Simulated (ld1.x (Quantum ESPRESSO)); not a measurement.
## astatine (At): ultrasoft pseudisation with LDA (PZ), scalar-relativistic reference atom.

```json
{"Element": "At", "Generator": "ld1.x (Quantum ESPRESSO) 7.5", "Type": "ultrasoft", "Functional": "LDA (PZ)", "Relativity": "scalar-relativistic", "Frozen core": "[Xe] 4f14", "Valence charge": "17", "Reference configuration": "5d10 6s2 6p2 (charge +3)", "Partial waves": "6s (bound): rcut 1.10, rcutus 1.50 bohr; 6s channel at -2.15 Ry: rcut 1.10, rcutus 1.50 bohr; 6p (bound): rcut 1.90, rcutus 2.15 bohr; 6p channel at -2.1 Ry: rcut 1.90, rcutus 2.15 bohr; 5d (bound): rcut 1.10, rcutus 1.50 bohr; 5d channel at -3.45 Ry: rcut 1.10, rcutus 1.50 bohr", "Local potential": "all-electron potential smoothed inside 1.30 bohr (lloc = -2)", "Core correction": "none", "Augmentation charge": "built from norm-conserving waves at rcut, not smoothed further"}
```

All-electron outer shells of the reference configuration (LDA (PZ), scalar-relativistic, ld1.x):

```tsv
shell	level (eV)	outermost node (bohr)	outermost maximum (bohr)
5p	-147.19	0.46	0.81
5d	-69.77	0.49	0.96
6s	-47.71	0.93	1.68
6p	-32.67	1.06	2.03
```

Q: Is a potential produced?

A: No. ld1.x (Quantum ESPRESSO) 7.5 stopped with "run_pseudo: Errors in PS-KS equation": the pseudo-atom solver did not find the valence states with the expected number of nodes, which is the usual sign of a ghost state. Before that it printed "Warning: n=1, l=0 expected 0 nodes, found 1".

Timing: the calculation behind this lasted 0.66 s of wall time on one thread (processor not recorded).
